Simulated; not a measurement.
Reactions of H$_{8}$Si$_{2}$Sn, SMILES `[SiH3][SiH2][SnH3]`.

Program: an electronic-structure code. Geometries: PBE0-D4/def2-TZVP. ΔE: electronic, gas phase. CCSD(T)/CBS is the MP2 limit (def2-TZVPP, def2-QZVPP) plus CCSD(T) − MP2 in def2-TZVPP, frozen cores. This one scheme is used for every species, atoms too. Functionals use def2-TZVPP. No spin–orbit coupling; open shells (•) take unrestricted orbitals. Spin–orbit coupling would lower the free atoms: a little for Si; strongly for Sn. def2 core potentials past Kr. For Ga, Ge, Se, Sn outer-core shells are correlated without core-valence functions, so the limit isn't a true one: a few kJ/mol of doubt a bond, and 10 to 20 or more in all where bonds break to atoms. Scalar relativity is left out up to krypton. Each species was taken in one conformer, which may not be the lowest.

```csv
reaction,B2PLYP (kJ/mol),r2SCAN-D4 (kJ/mol),PBE0-D4 (kJ/mol)
`[SiH3][SiH2][SnH3]` + CH₃OH → `CO[SiH2][SnH3]` + SiH₄,-77,-67,-55
`[SiH3][SiH2][SnH3]` + `O[SiH2][SiH3]` → `[SiH3][SiH2][O][SnH3]` + disilane,-7,2,12
`[SiH3][SiH2][SnH3]` + ethane → `CC[SiH2][SnH3]` + SiH₄,19,25,28
`[SiH3][SiH2][SnH3]` + `O[SiH2][SiH2][SeH]` → `O[SiH2][SiH2][SnH3]` + `[SiH3][SiH2][SeH]`,4,4,5
`[SiH3][SiH2][SnH3]` + `CC(F)C=N` → `F[SiH2][SnH3]` + `CC([SiH3])C=N`,-166,-155,-147
`[SiH3][SiH2][SnH3]` → 8 H• + 2 Si• + Sn•,2835,2885,2844
`[SiH3][SiH2][SnH3]` + `O[SiH2]S` → `[SiH3][SiH2]O[SiH2]S` + `[SnH4]`,-62,-57,-48
`[SiH3][SiH2][SnH3]` + `N[CH2][GeH3]` → `N[SiH]([SiH3])[SnH3]` + `[CH3][GeH3]`,-124,-126,-120
`[SiH3][SiH2][SnH3]` + `C=CO[Si](F)(F)F` → `C=CO[SiH2][SiH3]` + `F[Si](F)(F)[SnH3]`,48,55,53
`[SiH3][SiH2][SnH3]` + `C=[CH][GaH][F]` → `C=C[SiH2][SnH3]` + `[F][GaH][SiH3]`,-8,-7,-7
```

Question: Give the CCSD(T)/CBS values in the same order. (Best estimate.)

Answer: Computed: -70, -3, 18, 3, -167, 2911, -56, -124, 56, -4 kJ/mol.

Largest T1 diagnostic: 0.014, for `[F][GaH][SiH3]`.

Wall times of runs on species here (5 to 14 atoms): PBE0-D4/def2-TZVPP single point (27 runs), 0.45 to 6.5 s each on 2 to 4 threads, plus one NVIDIA H100 GPU for one of the runs; PBE0-D4/def2-TZVP vibrational analysis (18 runs), 9 s to 3.8 min each on 2 to 4 threads. They ran on various AMD EPYC, Arm Neoverse and Intel Xeon processors (where recorded). Some hosts and some GPUs were shared, and the program was a development build.
